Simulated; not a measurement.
Cf3+, configuration [Rn] 5f7 7s2 (not the ground configuration).

Method: Dirac Kohn-Sham, PBE, spin-unpolarised, spherical densities, finite nucleus; open shells are shared between the two j in proportion to 2j + 1; Fermi nuclear charge, rms radius 5.84 fm (estimated from 0.836 A^(1/3) + 0.57 fm); computed with a radial shooting solver on a logarithmic mesh with Libxc functionals.

Energy parts (eV):
| part | energy |
|---|---|
| total | -899960.92 |
| kinetic | 1142370.74 |
| electron-nucleus | -2356139.22 |
| Hartree | 328429.47 |
| exchange-correlation | -14621.91 |

Orbitals (lengths in bohr, moments of r in powers of bohr; r(max) is where P^2 peaks):
orbital,occ.,eigenvalue (eV),r(max),<1/r>,<r^4>
1s1/2,2,-135152.1,0.007213,137.7,1.392e-07
2s1/2,2,-25904.75,0.04398,35.37,0.00001824
2p1/2,2,-25071.34,0.03075,35.41,0.00001018
2p3/2,4,-19805.79,0.04050,24.53,0.00002157
3s1/2,2,-6703.861,0.1246,12.77,0.0006474
3p1/2,2,-6315.196,0.1148,12.70,0.0005409
3p3/2,4,-5081.965,0.1340,9.808,0.0009324
3d3/2,4,-4466.722,0.1025,9.712,0.0005801
3d5/2,6,-4226.132,0.1075,9.171,0.0006749
4s1/2,2,-1803.019,0.2764,5.481,0.01272
4p1/2,2,-1622.766,0.2716,5.377,0.01271
4p3/2,4,-1291.038,0.3080,4.388,0.02064
4d3/2,4,-1005.014,0.2948,4.213,0.02085
4d5/2,6,-945.4652,0.3050,4.023,0.02372
4f5/2,6,-568.7591,0.2556,3.779,0.02270
4f7/2,8,-552.4330,0.2600,3.707,0.02414
5s1/2,2,-445.8241,0.5647,2.480,0.2108
5p1/2,2,-372.1287,0.5769,2.371,0.2445
5p3/2,4,-287.4510,0.6497,1.997,0.3989
5d3/2,4,-178.8852,0.6898,1.783,0.6140
5d5/2,6,-166.1473,0.7126,1.709,0.7064
6s1/2,2,-95.8470,1.170,1.072,4.422
6p1/2,2,-72.6910,1.257,0.9688,6.526
6p3/2,4,-57.1607,1.440,0.8159,11.56
5f5/2,3,-47.0294,0.8432,1.255,3.045
5f7/2,4,-45.0861,0.8587,1.226,3.351
7s1/2,2,-27.7739,2.623,0.4527,108.9

The highest occupied level is 7s1/2 at -27.774 eV. The density falls to 0.001 e/bohr^3 at r = 4.23 bohr.

The calculation behind this took 0.2 s of wall time on one thread (processor not recorded).
